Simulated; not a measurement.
Z-matrix (Å, degrees):
```
B
C 1 1.736
C 1 1.758 2 41.9
C 1 1.736 2 47.5 3 -179.6
H 1 1.197 2 117.9 3 -88.2
H 1 1.197 2 117.9 3 88.7
H 3 1.069 1 139.0 2 178.9
S 4 1.770 1 114.1 2 114.6
H 4 1.087 1 113.5 2 -110.0
C 8 1.800 4 100.0 1 -168.7
H 10 1.091 8 111.2 4 64.3
H 10 1.091 8 106.6 4 -177.1
H 10 1.091 8 111.2 4 -58.8
```

Total charge 0; spin multiplicity 1. The bonds changed during the relaxation, so this is another structure than the one it started from.

Problem. List the ωB97M-V/def2-TZVPP orbital energies in eV. (Best estimate.)

Solution. The calculation gave: Occupied: -2426.98, -283.16, -283.08, -282.62, -282.16, -220.90, -187.44, -164.04, -163.95, -163.79, -27.49, -25.08, -22.78, -20.36, -18.03, -16.76, -16.23, -15.29, -14.55, -14.11, -12.55, -12.32, -11.61, -10.60, -10.13, -8.90. Lowest empty: 1.17, 1.70, 2.57, 2.75, 3.01, 3.54, 3.77, 4.23.

Wall times of runs on this molecule (13 atoms): B97M-V/def2-TZVPP single point, 4.8 s; wB97M-V/def2-TZVPP single point, 7 s. They ran on 4 threads (processor not recorded). The program was a development build.
